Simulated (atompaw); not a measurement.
## Pseudopotential generation for thulium: PAW (atompaw), PBE, scalar-relativistic.

The input file (atompaw 4.2.0.5):

```
Tm 69
GGA-PBE scalarrelativistic loggrid 2001 logderivrange -6 5 276
6 6 5 4 0 0
6 1 0
5 2 1
4 3 12
0 0 0
c
c
c
c
v
v
c
c
c
v
v
c
c
v
v
3
3.00 2.75 2.90 2.80
n
n
y
1.45
n
y
0.05
n
custom rrkj gramschmidtortho besselshape
4 1 troulliermartins
1.70
2.40
2.30
3.00
3.00
3.00
1.25
1.25
PWSCFOUT
UPFDX 0.0125d0 UPFXMIN -7.d0 UPFZMESH 69.d0
END
```

Command:

```bash
atompaw < Tm.input > Tm.log
```

Resulting log (summary file):

```
[... start of the log left out ...]
         rc =    3.0126830550679071
        irc =         1519
   rc_shape =    2.7576692576754529
    rc_vloc =    2.9119230499867497
    rc_core =    2.8145328804243608
   Vloc: Norm-conserving Troullier-Martins with l= 4;e=   1.0000E+00
   Projector type: RRKJ pseudization + Gram-Schmidt ortho.
   Bessel compensation charge shape zeroed at   2.7577E+00

 Number of basis functions     8
 No.   n  nodes  l      Energy         Cp coeff         Occ
  1    5    4    0   -0.4238073E+01  0.1000000E+01  0.2000000E+01
  2    6    5    0   -0.3301617E+00 -0.7552859E+00  0.2000000E+01
  3    5    3    1   -0.2233431E+01  0.1000000E+01  0.6000000E+01
  4    6    4    1   -0.9821025E-01  0.7672595E+00  0.0000000E+00
  5    5    2    2   -0.1449950E+00  0.1000000E+01  0.1000000E+01
  6  999    3    2    0.1450000E+01 -0.6999249E-02  0.0000000E+00
  7    4    0    3   -0.7030962E+00  0.1000000E+01  0.1200000E+02
  8  999    1    3    0.5000000E-01  0.9008584E-02  0.0000000E+00

 Eigenvalues of overlap operator (in the basis of projectors):
    1       -1.47525411E+06
    2       -1.13430367E-04
    3        7.55016656E-01
    4        4.41908015E+00
    5        1.11445466E+01
    6        4.00326047E+01
    7        1.48467470E+02
    8        1.02706103E+03

The overlap operator has at least one negative eigenvalue!
It might be not positive definite...
Program is stopping.
This probably means that your projectors are too similar
or that your PAW basis is incomplete.
Advice: try to change your input parameters (f.i. : reference energies).
```

The run stopped because the overlap operator built from these waves and projectors is not positive definite.

The run took about 45 s on one core of a shared server CPU.
